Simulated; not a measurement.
Valence configurations of the actinium ion Ac+ (all share [Rn]). Calculated with a radial shooting solver on a logarithmic mesh with Libxc functionals: scalar-relativistic Kohn-Sham, PBE, spin-polarised, spherical densities, point nucleus; open shells are filled with parallel spins first (spin-orbit coupling, left out, can overturn this in heavy ions). Energies are relative to 7s2; eigenvalues in eV for spin up.

valence          E (eV)  moment (Bohr magnetons)   e(5f)   e(6d)   e(7p)    e(7s)
7s2               0.000                        0       -       -       -   -9.270
6d0.5 7s1.5       0.415                        1       -  -8.060       -   -9.220
6d1 7s1           0.609                        2       -  -7.869       -   -9.119
6d1.5 7s0.5       1.241                        2       -  -7.510       -   -8.795
5f0.5 7s1.5       1.436                        1  -5.216       -       -   -8.892
6d0.5 7s1 7p0.5   1.884                        2       -  -8.638  -5.989   -9.770
5f1 7s1           3.172                        2  -4.050       -       -   -8.581
7s1 7p1           3.253                        2       -       -  -6.542  -10.382
5f1 6d0.5 7s0.5   3.941                        2  -3.662  -6.760       -   -8.307
5f2               8.063                        2  -2.819       -       -        -

NIST lists [Rn] 7s2 as the ground configuration; this level of theory agrees among the configurations tried. The energies are those of spherical high-spin densities, not of single terms.

Time and hardware: 10 timed runs behind this needed 0.45 to 0.58 s of wall time each (median 0.48 s), on one thread of Arm Neoverse N1. The hosts were shared with other jobs.
